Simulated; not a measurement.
An input meant for Si2GeH8⁺, that is Ge(SiH3)2H2 with one electron fewer (charge 1, doublet).

```yaml
crystal:
  periodic: [false, false, false]
  atoms:
    - {symbol: Ge, position_ang: [-0.809080, 0.032293, -0.574795]}
    - {symbol: Si, position_ang: [-0.834728, -0.026658, 1.818296]}
    - {symbol: Si, position_ang: [1.442985, 0.002358, -1.386161]}
    - {symbol: H, position_ang: [-0.153846, -1.279544, 2.300787]}
    - {symbol: H, position_ang: [-2.242904, -0.003806, 2.349673]}
    - {symbol: H, position_ang: [-0.091178, 1.163976, 2.362051]}
    - {symbol: H, position_ang: [2.135548, -1.247060, -0.911356]}
    - {symbol: H, position_ang: [2.188566, 1.196789, -0.853642]}
    - {symbol: H, position_ang: [1.481481, 0.037040, -2.890540]}
    - {symbol: H, position_ang: [-1.530334, 1.315116, -1.076047]}
    - {symbol: H, position_ang: [-1.586500, -1.190504, -1.138266]}
basis:
  gaussian: {orbitals: cc-pVTZ-PP}
total_charge: 1
magnetization: {spin_polarized: true, initial_magnetization: 1}
hamiltonian: {xc: {name: PBE-QIDH}}
scf: {omitted_lower_state_checks: [starts]}
output: {forces: true}
```

```sh
$ dft run in.yaml --threads 2 --pin off --events-out ev --progress --plain --max-ram 4352MiB
```

Question: Predict how the program answers.

Answer: The program refused the input. The basis set is misnamed or doesn't suit the job.
```
Functional definition: PBE-QIDH
Error: [file] the basis set cc-pVTZ-PP has no functions for Si
```

Cost: the run behind this (11 atoms in its input) lasted 0.1 s of wall time on 2 threads of Intel Xeon Platinum 8488C. The host was shared, and the program was a development build.
